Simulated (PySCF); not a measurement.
All of these have the formula C8H12. Method used: PySCF 2.14.0, density-fitted response routines, TDDFT B3LYP/def2-SVPD, vertical, gas phase, core orbitals frozen in the response. Geometries: PBE0-D3(BJ)/def2-SVP; one conformer of each isolated species. Triplets are in the Tamm–Dancoff approximation.

A. `C1=C\CC/C=C\CC/1`
B. `C#CC1CCCCC1`
C. `CC1=C[C@@H]2CC[C@H]1C2`
D. `C=CC(=C=CC)CC`

Lowest singlet levels (six at most, fewer where fewer were computed) with oscillator strengths:

1. 5.89 eV (f 0.009); 6.27 eV (f 0.141); 6.46 eV (f 0.014); 6.81 eV (f 0.009); 7.00 eV (f 0.009); 7.32 eV (f 0.024); T1 4.08 eV
2. 4.98 eV (f 0.001); 5.41 eV (f 0.168); 5.42 eV (f 0.485); 5.99 eV (f 0.034); 6.28 eV (f 0.008); 6.64 eV (f 0.019); T1 3.27 eV
3. 6.56 eV (f 0.000); 6.73 eV (f 0.000); 6.74 eV (f 0.004); 7.04 eV (f 0.018); 7.06 eV (f 0.023); 7.48 eV (f 0.007); T1 5.39 eV
4. 5.65 eV (f 0.000); 5.96 eV (f 0.015); 6.18 eV (f 0.000); 6.53 eV (f 0.041); 6.66 eV (f 0.000); 6.80 eV (f 0.252); T1 4.10 eV

Problem. Match each spectrum to its molecule.

Solution. 1 = C, 2 = D, 3 = B, 4 = A.
- A: S1 at 5.65 eV, HOMO→LUMO (95%); Löwdin shares by element: HOMO carbon 64% or more (atoms not listed hold the other 36%); LUMO carbon 67% or more (atoms not listed hold the other 33%); HOMO -6.52 and LUMO -0.13 eV; point group C2h, 3 of its 6 listed states under f = 0.0005.
- B: S1 at 6.56 eV, HOMO-1→LUMO+3 (31%), HOMO→LUMO+1 (26%), HOMO→LUMO+5 (22%); Löwdin shares by element: HOMO carbon 85% or more (atoms not listed hold the other 15%); LUMO carbon 25% or more, hydrogen 6% or more (atoms not listed hold the other 69%); HOMO -7.33 and LUMO 0.42 eV; point group Cs, 2 of its 6 listed states under f = 0.0005.
- C: S1 at 5.89 eV, HOMO→LUMO+1 (97%); Löwdin shares by element: HOMO carbon 74% or more (atoms not listed hold the other 26%); LUMO carbon 61% or more, hydrogen 7% or more (atoms not listed hold the other 32%); HOMO -6.29 and LUMO 0.32 eV.
- D: S1 at 4.98 eV, HOMO-1→LUMO (94%); Löwdin shares by element: HOMO carbon 80% or more (atoms not listed hold the other 20%); LUMO carbon 72% or more (atoms not listed hold the other 28%); HOMO -6.26 and LUMO -0.86 eV.

Run times: 4 timed runs behind this (TDDFT B3LYP/def2-SVPD; inputs of 20 atoms) took 2.6 to 4.3 min of wall time each, on one thread (processor not recorded).
